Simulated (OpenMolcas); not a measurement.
Pa3+ among 12 point charges of -2 e arranged as a cuboctahedron (Oh), 2.94 Å from the ion.

```yaml
Program: OpenMolcas
Method: CASSCF
Basis: ANO-RCC-VDZP [8s7p5d3f1g]
Scalar_Hamiltonian: DKH2, point nucleus
Active_space: 2 electrons in 7 orbitals (5f)
State_averaging: 2S+1 = 3 even, 21 roots; 2S+1 = 1 even, 28 roots kept (CI in the orbitals of an earlier block)
Spin-orbit_coupling: state interaction with AMFI integrals over the reference wave functions
```

Task: What is the spin-free ground state (labels of O, the rotations of Oh)?

Result: 3T1, 3-fold in its orbital part, 97 % from free-ion H terms; it has the highest spin that f2 allows.

Task: Where is the first state of the same spin?

Result: 3T2 at 262 cm-1 above the ground state.

Task: What are the lowest two levels with spin-orbit coupling?

Result: A 3-fold level T2, then a 2-fold level E 147.2 cm-1 above it. Their leading multiplicities are 3 (91 %) and 3 (93 %).

Task: What is χT at 300 K, and how does it compare with the textbook value?

Result: Hund's rules give f2 the level 3H4 with g = 0.800, so an isolated free-ion multiplet has χT = g² J(J+1) / 8 = 1.600 cm3 K/mol. The computed 1.544 at 300 K differs by -4 %, through the field's splitting, the mixing of terms and any other multiplet in reach.

Point charges carry no covalency, so the field is a model and not that of real ligands. No measured value stands beside these numbers.

Timing: the OpenMolcas run behind this took 7.9 s of wall time on one thread (processor not recorded).
